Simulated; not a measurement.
The numbers below are computed, except where a source is named.
Q: Bk5+, configuration [Rn] 5f6. Code: a radial shooting solver on a logarithmic mesh with Libxc functionals. Model: Dirac Kohn-Sham, PBE, spin-unpolarised, spherical densities, point nucleus; open shells fill j = l - 1/2 first. Some entries of the table are withheld. Estimate them.

orbital  occ.  eigenvalue (Ry)  r(max) (bohr)  <r^2> (bohr^2)
1s1/2       2        -9707.241       0.007332       0.0002239
2s1/2       2        -1853.950        0.04463        0.003271
2p1/2       2        -1789.950        0.03137        0.002228
2p3/2       4        -1422.284        0.04098        0.003388
3s1/2       2        -479.3287         0.1264         0.02122
3p1/2       2        -450.4049         0.1167             (1)
3p3/2       4        -364.4998         0.1356             (2)
3d3/2       4        -320.0191         0.1039         0.01865
3d5/2       6        -303.1678         0.1088         0.02025
4s1/2       2        -129.3242         0.2806         0.09729
4p1/2       2              (3)         0.2762         0.09647
4p3/2       4              (4)         0.3123          0.1228
4d3/2       4        -72.52986            (5)          0.1205
4d5/2       6        -68.38848            (6)          0.1286
4f5/2       6        -41.26878         0.2598          0.1185
4f7/2       8        -40.14169         0.2642          0.1223
5s1/2       2        -32.97790         0.5748          0.4035
5p1/2       2        -27.65407         0.5884          0.4330
5p3/2       4        -21.84567         0.6610          0.5498
5d3/2       4        -14.09544         0.7035          0.6695
5d5/2       6        -13.22191         0.7263          0.7165
6s1/2       2              (7)          1.192           1.822
6p1/2       2         -6.62080          1.282           2.177
6p3/2       4         -5.52458          1.459           2.818
5f5/2       6         -4.76287         0.8667           1.343
5f7/2       0         -4.63167         0.8822           1.399

A: 
(1) 3p1/2 <r^2> (bohr^2): 0.01897
(2) 3p3/2 <r^2> (bohr^2): 0.02503
(3) 4p1/2 eigenvalue (Ry): -116.1237
(4) 4p3/2 eigenvalue (Ry): -93.12602
(5) 4d3/2 r(max) (bohr): 0.2992
(6) 4d5/2 r(max) (bohr): 0.3094
(7) 6s1/2 eigenvalue (Ry): -8.29181

The run behind this needed 0.23 s of wall time on one thread (processor not recorded).
